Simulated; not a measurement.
Values are calculated unless marked as measured or tabulated.
The thorium ion Th65+, configuration [Ar] 3d7.

Code: a radial shooting solver on a logarithmic mesh with Libxc functionals. Model: scalar-relativistic Kohn-Sham, BLYP, spin-polarised, spherical densities, finite nucleus; open shells are filled with parallel spins first (spin-orbit coupling, left out, can overturn this in heavy ions); Fermi nuclear charge, rms radius 5.7848 fm.

Energy parts (eV):
| part | energy |
|---|---|
| total | -606703.63 |
| kinetic | 722123.72 |
| electron-nucleus | -1402264.24 |
| Hartree | 81164.38 |
| exchange-correlation | -7727.50 |

Orbitals (lengths in bohr, moments of r in powers of bohr; r(90%) holds 90 % of the orbital's charge):
orbital	occ.	eigenvalue (eV)	<r^4>	r(90%)
1s up	1	-114459.0	2.200e-07	0.0261
1s down	1	-114458.8	2.199e-07	0.0260
2s up	1	-24826.94	0.00002990	0.0920
2s down	1	-24810.68	0.00002985	0.0920
2p up	3	-21524.21	0.00002642	0.0892
2p down	3	-21510.40	0.00002636	0.0891
3s up	1	-9192.783	0.0009291	0.216
3s down	1	-9172.739	0.0009322	0.217
3p up	3	-8253.059	0.001040	0.223
3p down	3	-8233.488	0.001044	0.223
3d up	5	-7487.255	0.0007432	0.206
3d down	2	-7462.920	0.0007482	0.207

The highest occupied level is 3d down at -7462.9 eV. The spin density at the nucleus is -166.4 e/bohr^3 (1s -24.6, 2s -409.0, 3s 267.2). For comparison, the ionisation energy in NIST's Atomic Spectra Database is 7480 eV (theoretical). In exact Kohn-Sham theory the highest level is minus the ionisation energy, but local and semilocal functionals leave it too shallow, through self-interaction and a potential that decays too fast; potentials with the right tail come closer. The electron density at the nucleus is 5.691e+06 e/bohr^3 (large components only). The density falls to 0.001 e/bohr^3 at r = 0.51 bohr. Spin moment in Bohr magnetons: 3. Summed over all electrons, <r^2> = 0.3846 bohr^2, which gives a Langevin (diamagnetic) susceptibility term of -0.305 x 10^-6 cm^3/mol.

Time and hardware: the run behind this took 0.14 s (wall time) on one thread (processor not recorded).
